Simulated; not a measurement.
Two isomers of CH6BClSn: A = `B[CH2][SnH2][Cl]`, B = `[BH2][SnH2][CH2]Cl`.

Calculated with an electronic-structure code (gas phase, PBE0-D4/def2-TZVP geometries, no zero-point term in ΔE). CCSD(T)/CBS is the MP2 limit (def2-TZVPP, def2-QZVPP) plus CCSD(T) − MP2 in def2-TZVPP, frozen cores. DFT in def2-TZVPP. B3LYP here is the variant with VWN-RPA as its local correlation; programs differ in this. def2 core potentials past Kr. For Sn outer-core shells are correlated without core-valence functions, which leaves a few kJ/mol of doubt a bond. One conformer a species, not always the lowest. Close contacts that the SMILES don't draw, and that count in the energies: Cl···B 2.10 Å in `[BH2][SnH2][CH2]Cl`.

Q: Which is lower in electronic energy at CCSD(T)/CBS, and by how much? (An estimate is asked.)

A: The calculation gave: A, by 49.3 kcal/mol.

Q: Give E(B) − E(A) in kcal/mol with CCSD(T)/def2-TZVPP, HF/def2-TZVPP, B2PLYP, B3LYP, B3LYP-D4, PBE0-D4, PBE-D4. (Estimate.)

A: the program gave: CCSD(T)/def2-TZVPP 48.8, HF/def2-TZVPP 61.8, B2PLYP 50.8, B3LYP 51.2, B3LYP-D4 50.3, PBE0-D4 47.1, PBE-D4 44.4. None reverses the order clearly.

Largest T1 diagnostic: 0.012.

In def2-TZVPP, CCSD(T) changes the Hartree–Fock value by −13.0 kcal/mol (the triples alone add −2.0 kcal/mol) and MP2 changes it by −12.5 kcal/mol. The D4 term adds −0.9 kcal/mol with B3LYP and −0.4 kcal/mol with PBE0; it sums over pairs of atoms, weighted by their polarisabilities, and B3LYP, whose exchange is more repulsive, gets the larger term.

Wall times of runs on species here (10 atoms): PBE-D4/def2-TZVPP single point (2 runs), 2.5 to 2.6 s each; B3LYP-D4/def2-TZVPP single point (2 runs), 4.7 s each; PBE0-D4/def2-TZVP relaxation (2 runs), 29 to 45 s each; CCSD(T)/def2-TZVPP single point (2 runs), 2.6 to 2.7 min each. They ran on 4 threads of Arm Neoverse V1. The hosts were shared, so the times are rough. The program was a development build.
